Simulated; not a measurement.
Cd(OMe)2 (C₂H₆CdO₂): single points at one geometry.

```yaml
crystal:
  periodic: [false, false, false]
  atoms:
    - {symbol: Cd, position_ang: [0.005340, 0.000628, 0.000370]}
    - {symbol: O, position_ang: [0.002969, -0.171388, 1.968747]}
    - {symbol: C, position_ang: [0.089902, -1.399414, 2.637323]}
    - {symbol: H, position_ang: [-0.744831, -2.096325, 2.410298]}
    - {symbol: H, position_ang: [0.053830, -1.209563, 3.727568]}
    - {symbol: H, position_ang: [1.034522, -1.950911, 2.443410]}
    - {symbol: O, position_ang: [0.008020, 0.172617, -1.968079]}
    - {symbol: C, position_ang: [-0.091227, 1.399247, -2.637409]}
    - {symbol: H, position_ang: [-1.034233, 1.949326, -2.432021]}
    - {symbol: H, position_ang: [-0.069404, 1.207705, -3.727740]}
    - {symbol: H, position_ang: [0.745102, 2.098098, -2.422456]}
basis:
  gaussian: {orbitals: def2-SVP, initial_orbitals: start.molden}
hamiltonian: {xc: pbe0, dispersion: d4}
scf: {omitted_lower_state_checks: [starts]}
output: {orbitals: {seedname: orbitals}}
```

The file start.molden holds the orbitals of an earlier run on this structure, at another level or in another basis.

```sh
$ dft run in.yaml --threads 4 --pin off --events-out ev --progress --plain --max-ram 3916MiB
```

Output, abridged:

```
Functional definition: PBE0
  name "PBE0"
  cite "Adamo & Barone, J. Chem. Phys. 110, 6158 (1999) doi:10.1063/1.478522"
  cite "Perdew, Burke & Ernzerhof, Phys. Rev. Lett. 77, 3865 (1996) doi:10.1103/PhysRevLett.77.3865"
  parent pbe
  parameter a = 0.25
  parameter kappa = 0.804
  parameter beta = 0.06672455060314922
  exchange = (1 - a)*pbe_x(kappa = kappa, mu = beta*pi^2/3) + a*exact_x
  correlation = pbe_c(beta = beta)
these checks for a lower state are left out or cut short: starts
1295 factors; their error is unknown
mean field evaluation 1: about -10816.7640 eV, gradient 1.1e1 eV
mean field evaluation 2: about -10816.9395 eV, gradient 1.6e-1 eV
mean field evaluation 4: about -10817.0716 eV, gradient 2.6e-4 eV
mean field -10817.07158475 eV, -397.5200486650 hartree, gradient 1.1e-5 eV, S^2 0.000000; 0 other end points of the search recorded, 0 dependent functions left out
reference -10817.07161923 eV, -397.5200499323 hartree; 27, 27 occupied and 90, 90 virtual orbitals, 1295 factors
Total energy: -10817.22290312 eV, -397.5256095128 hartree
Checks for a lower state left out: starts
```

It took 1.2 s on 4 threads of Arm Neoverse V1 on a shared host.

As the first input, with `gaussian: {orbitals: def2-TZVP, initial_orbitals: start.molden}`, `hamiltonian: {xc: {name: revPBE}, dispersion: d4}` (abridged; 1.6 s):

```
Functional definition: revPBE
mean field -10832.29744713 eV, -398.0795887871 hartree, gradient 1.1e-5 eV, S^2 0.000000
Total energy: -10832.87726141 eV, -398.1008965690 hartree
Checks for a lower state left out: starts
```

As the first input, with `gaussian: {orbitals: def2-TZVP, initial_orbitals: start.molden}`, `hamiltonian: {xc: r2scan, dispersion: d4}` (abridged; 3.1 s):

```
Functional definition: r2SCAN
mean field -10831.01366600 eV, -398.0324107006 hartree, gradient 1.9e-5 eV, S^2 0.000000
Total energy: -10831.05793747 eV, -398.0340376471 hartree
Checks for a lower state left out: starts
```

First input, but with `gaussian: {orbitals: def2-TZVP, initial_orbitals: start.molden}`, `hamiltonian: {xc: pbe, dispersion: d4}` (abridged; 1.6 s):

```
Functional definition: PBE
mean field -10825.64637287 eV, -397.8351663162 hartree, gradient 1.0e-5 eV, S^2 0.000000
Total energy: -10825.82606308 eV, -397.8417698097 hartree
Checks for a lower state left out: starts
```

The first input with `gaussian: {orbitals: def2-TZVPD, initial_orbitals: start.molden}`, `hamiltonian: {xc: pbe, dispersion: d4}` (abridged; 2.3 s):

```
Functional definition: PBE
mean field -10825.75728320 eV, -397.8392421956 hartree, gradient 1.8e-5 eV, S^2 0.000000
Total energy: -10825.93697593 eV, -397.8458457818 hartree
Checks for a lower state left out: starts
```

The first input with `gaussian: {orbitals: STO-3G}`, `hamiltonian: {xc: hf}` (abridged; 0.3 s):

```
Functional definition: HF
mean field -153407.21624781 eV, -5637.6112139611 hartree, gradient 1.2e-5 eV, S^2 0.000000
Total energy: -153407.21624781 eV, -5637.6112139611 hartree
Checks for a lower state left out: starts
```

The first input with `gaussian: {orbitals: def2-TZVP, initial_orbitals: start.molden}`, `hamiltonian: {xc: {name: LC-wPBE}}` (abridged; 2.1 s):

```
Functional definition: LC-wPBE
mean field -10829.66324075 eV, -397.9827834881 hartree, gradient 1.6e-5 eV, S^2 0.000000
Total energy: -10829.66324076 eV, -397.9827834884 hartree
Checks for a lower state left out: starts
```

Geometry: B3LYP-D4/def2-SVP.

In the def2 sets Cd takes a core potential, while STO-3G treats all electrons; there is no spin–orbit coupling. LC-ωPBE has ω = 0.4 bohr⁻¹.
